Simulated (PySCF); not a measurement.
Species: [WCl(CO)5]-, C₅ClO₅W (charge -1 and singlet state).
Geometry (PBE0-D3(BJ)/def2-SVP, Å), atoms numbered from 1 in this order:
```
atom  x, y, z in Å
W1     0.0086   -0.0057    0.2094
Cl2   -0.0074   -0.0250    2.7765
C3     0.0196    0.0008   -1.7664
O4     0.0263    0.0016   -2.9324
C5     2.0670    0.0051    0.2281
O6     3.2176    0.0094    0.2029
C7    -2.0492   -0.0187    0.2078
O8    -3.1997   -0.0259    0.1738
C9    -0.0033    2.0517    0.2483
O10   -0.0085    3.2024    0.2471
C11    0.0198   -2.0640    0.2331
O12    0.0247   -3.2146    0.2228
```

The closed-shell ground state was solved at several levels (PySCF, density fitting, gas phase). Atoms past krypton carry effective core potentials; spin–orbit coupling is left out. No diffuse functions stand in pcSseg-1 (def2-TZVP on W), which bears on an anion's orbital energies.

| level | basis functions | total energy (Eh) | HOMO (eV) | LUMO (eV) | gap (eV) |
| --- | --- | --- | --- | --- | --- |
| PBE0/pcSseg-1 (def2-TZVP on W) | 234 | -1093.3797 | -2.13 | 1.90 | 4.03 |
| PBE0/def2-SVPD | 277 | -1092.8890 | -2.34 | 1.68 | 4.02 |

Q: Estimate the row for B3LYP/pcSseg-1 (def2-TZVP on W), a basis of 234 functions; the other rows only guide the guess.

A: Total energy -1094.2055 Eh, HOMO -1.92 eV, LUMO 1.73 eV, gap 3.65 eV.

Wall-clock times with 12 atoms in the input: B3LYP/pcSseg-1 W:def2-TZVP NMR shielding, 43 s; PBE0/pcSseg-1 W:def2-TZVP NMR shielding, 61 s; TDDFT PBE0/def2-SVPD, 99 s. They ran on one thread of Arm Neoverse V2. This isn't a like-for-like benchmark. The hosts were shared with other jobs, which can slow a run.
